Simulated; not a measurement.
Species: Br₂, charge 1, doublet. Br2+ (parent SMILES BrBr, doublet).
B3LYP-D3(BJ)/def2-TZVP minimum from the program:
```xyz
2

Br     0.0000     0.0000    -1.1110
Br     0.0000     0.0000     1.1110
```
Charge +1, spin multiplicity 2.

Total energies in cc-pVQZ, 13 correlated electrons, 28 frozen orbitals. UHF or UKS for unpaired electrons; spin-orbit terms are left out. Cores are frozen in correlated methods (noble-gas shells, and filled d and f shells in the p block). No relativity. Spin-orbit terms, left out, reach several kcal/mol for Br and I, and more for heavier atoms. The determinant of Br2+ (parent SMILES BrBr, doublet) is a saddle point of the SCF energy; a very slightly lower one exists. The spin of Br2+ (parent SMILES BrBr, doublet) was assumed. Of the solutions compared for it, this one was taken because it lies lower in CCSD, though not in HF.

| method | program | energy (Eh) | minus CCSDT(Q) (mEh) |
|---|---|---|---|
| HF | unnamed code | -5144.54965 | 385.43 |
| MP2 | unnamed code | -5144.88868 | 46.40 |
| CCSD | unnamed code | -5144.91386 | 21.22 |
| CCSD(T) | unnamed code | -5144.93271 | 2.37 |
| CCSDT(Q) | unnamed code | -5144.93508 | 0.00 |
